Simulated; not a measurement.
Cost and result up the ladder for trans-RuH2(dmpe)2 (C12H34P4Ru) (51 atoms). Charge 0, multiplicity 1. Geometry: PBE-D4/def2-SVP.

Cartesian coordinates in Å:
```
C 2.246 -2.160 -1.767
C 0.317 -0.947 -3.487
C 2.399 0.671 -2.323
C 2.975 1.286 -1.049
C 1.119 3.385 -0.345
C 2.513 1.978 1.711
C -0.447 0.279 3.543
C -1.709 2.402 2.113
C -2.787 -0.265 1.940
C -2.586 -1.692 1.432
C -2.918 -1.505 -1.431
C -1.121 -3.433 -0.337
P 1.155 -0.659 -1.858
P 1.572 1.652 0.147
P -1.149 0.652 1.865
P -1.578 -1.645 -0.153
Ru 0.000 0.000 0.000
H 0.967 -1.011 0.954
H -0.967 1.010 -0.954
H 2.802 -2.343 -2.710
H 1.624 -3.044 -1.527
H 2.955 -2.021 -0.928
H 1.044 -1.076 -4.315
H -0.347 -0.086 -3.695
H -0.310 -1.860 -3.422
H 1.835 1.433 -2.904
H 3.187 0.258 -2.990
H 3.570 2.202 -1.251
H 3.641 0.562 -0.532
H 1.980 4.084 -0.291
H 0.716 3.357 -1.375
H 0.307 3.747 0.315
H 3.358 2.679 1.552
H 1.830 2.413 2.468
H 2.890 1.012 2.099
H -1.122 0.587 4.368
H 0.527 0.796 3.650
H -0.247 -0.809 3.600
H -2.407 2.500 2.970
H -2.199 2.747 1.182
H -0.827 3.048 2.299
H -3.485 0.291 1.277
H -3.209 -0.235 2.967
H -3.548 -2.225 1.272
H -1.992 -2.285 2.160
H -3.660 -2.328 -1.368
H -3.423 -0.528 -1.297
H -2.458 -1.499 -2.439
H -1.996 -4.104 -0.207
H -0.693 -3.602 -1.345
H -0.344 -3.673 0.414
```

The program on 4 threads of AMD EPYC 7R13 on a shared host and a share (37 GiB) of an NVIDIA H100 80GB HBM3. Times are rough, and most runs start from the orbitals of an earlier one. PBE0-D4/def2-TZVP serves as the yardstick here, not as an exact answer. Differences are given only for rows in sets of like size (and for xTB, whose basis is part of the method), since another set adds its own error. Binding counts from free atoms at the same level (C triplet, P quartet, Ru quintet, H doublet; other spins of the atoms weren't run), without zero-point energy or a counterpoise term.

In the def2 sets Ru takes a core potential; there is no spin–orbit coupling. HSE06 is defined as in plane-wave codes, on full-range PBE exchange. Correlated methods freeze 32 core orbitals; core or outer-core shells of Ru are correlated, in sets that lack core-valence functions. Single mean-field runs in def2-SVP, def2-TZVP are fitted with def2-universal-jkfit. No other spin state of charge 0 was run. Another isomer (singlet) lies 0.04 eV lower at PBE0-D4/def2-TZVP; other spin states weren't run for this one.

Correlated methods converge slowly with the basis.

```
                         level  functions  wall time
               PBE-D4/def2-SVP        441      4.2 s
              PBE0-D4/def2-SVP        441      4.8 s
           r2SCAN-D4/def2-TZVP        764        6 s
            HSE06-D4/def2-TZVP        764        7 s
PBE-D4/def2-TZVP (with forces)        764      7.5 s
                 MP2/def2-TZVP        764      9.5 s
             PBE0-D4/def2-TZVP        764       13 s
```

(1) Estimate what each level gives for the binding energy per atom (eV).

Results:

(1) 
```tsv
level	binding energy per atom (eV)	difference from PBE0-D4/def2-TZVP (eV)
PBE-D4/def2-SVP	4.01	–
PBE0-D4/def2-SVP	3.96	–
r2SCAN-D4/def2-TZVP	3.93	-0.01
HSE06-D4/def2-TZVP	3.94	0.00
PBE-D4/def2-TZVP (with forces)	4.00	0.06
MP2/def2-TZVP	3.83	-0.11
PBE0-D4/def2-TZVP	3.94	0.00
```
